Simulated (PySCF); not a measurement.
The multiplicity was assumed; other spin states weren't computed.

Delta-SCF ions had no search for a lower state. Excitations are Tamm–Dancoff values on a coarser integration grid. The basis has no diffuse functions, so Rydberg states are missing or too high.

Cartesian coordinates (Å):
```xyz
6

Ge     1.1969     0.0004     0.5411
Ge    -1.1969    -0.0004    -0.5411
O     -0.0021     1.2450     0.0040
O      0.0022    -1.2450    -0.0040
O      2.6789     0.0005     1.2111
O     -2.6788    -0.0005    -1.2111
```
Charge 0, spin multiplicity 1.

Estimate the vertical ionisation energy (Delta-SCF), HOMO, HOMO–LUMO gap, S1 excitation (TDA), vertical electron affinity (Delta-SCF), T1 excitation (TDA), total energy and adiabatic electron affinity (no zero-point term) that ωB97X-D3(BJ)/def2-SVP // B3LYP-D3(BJ)/def2-SVP in PySCF 2.14.0 returns for this input.


The vertical ionisation energy (Delta-SCF) is 11.78 eV and the HOMO is -11.58 eV. The HOMO–LUMO gap is 10.31 eV. The S1 excitation (TDA) is 4.61 eV. The vertical electron affinity (Delta-SCF) is 1.23 eV and the T1 excitation (TDA) is 4.09 eV. The total energy is -4454.0705 Ha and the adiabatic electron affinity (no zero-point term) is 2.47 eV.
